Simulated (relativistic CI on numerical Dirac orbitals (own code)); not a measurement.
# Lr²⁰⁺: sensitivity of the levels to the model

Base calculation: Dirac-Coulomb-Breit CI, orbitals from a KLI potential per configuration, QED by a radiative potential, unscaled Slater integrals.

Configuration list (outside the closed core [Xe] 4f14): 5d10.5f3.6s2, 5d10.5f4.6s, 5d10.5f2.6s2.6p, 5d10.5f3.6s.6p, 5d10.5f2.6s.6p2, 5d10.5f3.6s.6d, 5d10.5f2.6s2.5g, 5d9.5f4.6s2, 5d10.5f2.6s2.6d, 5d10.5f.6s2.6p.6d, 5d10.5f4.6d, 5d10.5f3.6s.6f, 5d10.5f.6s2.5g.6p, 5d10.5f2.6s2.7s, 5d10.5f2.6s2.6f, 5d10.5f3.6s.7s, 5d10.5f2.6s2.7p, 5d10.5f.6s2.6p.6g, 5d10.5f.6s2.6d.6f, 5d10.5f2.6s2.8s, 5d10.5f2.6s2.7f, 5d10.5f2.6s2.9s, 5d10.5f.6s2.6p2, 5d10.6s2.6p3, 5d10.5f.6s.6p3, 5d10.5f.6s.6p2.6d, 5d10.6s2.5g.6p2, 5d10.5f.6s2.6d2, 5d10.6s2.6p.6d2, 5d10.5f.6s.6p.6d2, 5d10.5f.6s.6d3, 5d10.6s2.5g.6d2. Double excitations out of closed p, d and f shells are left out; levels of such configurations are missing from the list, as are those of other unlisted configurations, and high levels can miss mixing partners.

The lowest level and the first level of each name with at least 55 % of one term (blank where a level has no safe partner in the second run):

| Level | Base (cm⁻¹) | Shift (cm⁻¹) |
| --- | --- | --- |
| 5d10.5f3.6s2 4I°_9/2 | 0.0 | 0.0 |
| 5d10.5f3.6s2 4I°_11/2 | 26133.7 | -15.8 |
| 5d10.5f3.6s2 4I°_13/2 | 43066.0 | -20.6 |
| 5d10.5f3.6s2 4F°_5/2 | 46870.1 | -8.3 |
| 5d10.5f3.6s2 4G°_7/2 | 57002.0 | -8.0 |
| 5d10.5f3.6s2 2K°_13/2 | 66546.3 | -24.4 |
| 5d10.5f3.6s2 2D°_5/2 | 88042.4 | -15.4 |
| 5d10.5f3.6s2 2H°_9/2 | 93160.3 | -24.9 |
| 5d10.5f3.6s2 4D°_7/2 | 95802.6 | +2.7 |
| 5d10.5f3.6s2 2I°_13/2 | 98009.7 | -20.2 |
| 5d10.5f3.6s2 2L°_17/2 | 102552.4 | -40.5 |
| 5d10.5f3.6s2 2K°_15/2 | 108399.8 | -45.6 |
| 5d10.5f2.6s2.6p 4I°_9/2 | 118731.5 | +90.9 |
| 5d10.5f3.6s2 2F°_7/2 | 125028.3 | -10.8 |

At this charge transitions that keep the count of f electrons are usually good to a few per cent. Terms inside the open d or f shell come out 10 to 20 % too wide with unscaled integrals. Levels that differ in their count of f electrons can be misplaced by several ten thousand cm⁻¹, since the correlation energy of f electrons is missing or only estimated; rates across such gaps can be off by orders of magnitude.

Problem. One thing was changed in a second run, which moved the levels as shown. Which?
A. configuration mixing switched off
B. QED terms removed
C. Breit term removed
D. one mean potential for all configurations
E. P86 correlation estimate

Solution. D. One mean potential for all configurations. One potential for all configurations removes the relaxation of the orbitals, which moves whole configurations and changes the integrals a little.

LS names give the leading component of a level, which can be under half, so a name can repeat, a term be missing and a line seem to break the LS rules.

Run times: of two timed runs behind this, the shorter took 4.8 s of wall time and the longer 6.8 s, on one thread of AMD EPYC 9R45 (Zen 5). The hosts were shared with other jobs, which can slow a run.
